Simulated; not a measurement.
Values are calculated unless marked as measured or tabulated.
Neutral uranium, configuration [Rn] 5f3.75 6d1 7s1.25 (fractional occupations, a model configuration).

Level of theory: scalar-relativistic Kohn-Sham, LDA (Slater exchange, Perdew-Wang correlation), spin-unpolarised, spherical densities, point nucleus (a radial shooting solver on a logarithmic mesh with Libxc functionals).

Energy parts (eV):
part                       energy
total                  -760967.80
kinetic                 895907.78
electron-nucleus      -1927993.70
Hartree                 283586.03
exchange-correlation    -12467.90

Orbitals (lengths in bohr, moments of r in powers of bohr; <r^-3> diverges for s and p1/2; r(max) is where P^2 peaks):
| orbital | occ. | eigenvalue (eV) | <r^2> | <r> | <r^-3> | r(max) |
|---|---|---|---|---|---|---|
| 1s | 2 | -116021.5 | 0.0002615 | 0.01364 | - | 0.008119 |
| 2s | 2 | -21691.56 | 0.003909 | 0.05730 | - | 0.04829 |
| 2p | 6 | -18015.20 | 0.003498 | 0.05341 | 47500 | 0.04128 |
| 3s | 2 | -5473.714 | 0.02505 | 0.1479 | - | 0.1367 |
| 3p | 6 | -4453.873 | 0.02688 | 0.1522 | 11520 | 0.1395 |
| 3d | 10 | -3570.978 | 0.02237 | 0.1384 | 1280 | 0.1140 |
| 4s | 2 | -1391.427 | 0.1157 | 0.3203 | - | 0.3044 |
| 4p | 6 | -1058.429 | 0.1353 | 0.3452 | 3030 | 0.3256 |
| 4d | 10 | -724.1781 | 0.1476 | 0.3582 | 306.7 | 0.3286 |
| 4f | 14 | -369.6030 | 0.1473 | 0.3547 | 68.46 | 0.2852 |
| 5s | 2 | -306.9563 | 0.4966 | 0.6666 | - | 0.6324 |
| 5p | 6 | -203.7882 | 0.6339 | 0.7515 | 719.5 | 0.7035 |
| 5d | 10 | -95.7498 | 0.8900 | 0.8850 | 58.91 | 0.7971 |
| 6s | 2 | -45.6542 | 2.448 | 1.480 | - | 1.351 |
| 6p | 6 | -21.4289 | 3.859 | 1.849 | 110.9 | 1.624 |
| 7s | 1.25 | -3.9158 | 20.07 | 4.207 | - | 3.564 |
| 6d | 1 | -1.6640 | 16.26 | 3.642 | 2.856 | 2.556 |
| 5f | 3.75 | -1.0682 | 3.648 | 1.637 | 4.946 | 1.074 |

The highest occupied level is 5f at -1.068 eV. Summed over all electrons, <r^2> = 101.8 bohr^2, which gives a Langevin (diamagnetic) susceptibility term of -80.6 x 10^-6 cm^3/mol.

Timing: the calculation behind this took 0.32 s of wall time on one thread (processor not recorded).
